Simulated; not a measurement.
Values are calculated unless marked as measured or tabulated.
Correlation energies from several functionals, in hartree. Species: Ne3+ [He] 2s2 2p3; Lu+ [Xe] 4f14 6s2; Po23+ [Kr] 4d10 4f14 5s1; Rb [Kr] 5s1. Level of theory: non-relativistic Kohn-Sham, PBE, spin-polarised, spherical densities, point nucleus (a radial shooting solver on a logarithmic mesh with Libxc functionals). Every spin shell is full or empty, so the densities are truly spherical. Functionals are evaluated on that one density, not self-consistently.

functional      Ne3+      Lu+    Po23+       Rb
PW92        -0.51019  -7.1834  -7.1745  -3.3448
PZ          -0.50126  -7.1876  -7.1888  -3.3428
PW91        -0.22531  -4.4783  -4.3698  -1.9509
TPSS        -0.20467  -4.1664  -4.0251  -1.8008
revTPSS     -0.21162  -4.2055  -4.0471  -1.8280
SCAN        -0.20124  -4.2345  -4.0284  -1.7982
B95         -0.23409  -5.1758  -5.2228  -2.1632
Tao-Mo      -0.17266  -4.0674  -3.9430  -1.7194

Time and hardware: 4 timed runs behind this took 0.08 to 0.28 s of wall time each, on one thread (processor not recorded).
